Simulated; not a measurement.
Input:

Input:
```yaml
crystal:
  periodic: [false, false, false]
  atoms:
    - {symbol: Al, position_ang: [-0.00000000, -0.00000000, -1.22411171]}
    - {symbol: Cl, position_ang: [0.00000000, 0.00000000, 0.93608542]}
basis:
  gaussian:
    orbitals: def2-TZVP
hamiltonian:
  xc: {name: PBE0}
relax: {f_tol: 0.003, max_steps: 100}
```

### Question
What final total energy does it print?

### Answer
-702.43603 Eh (PBE0/def2-TZVP). The basis has 74 functions.
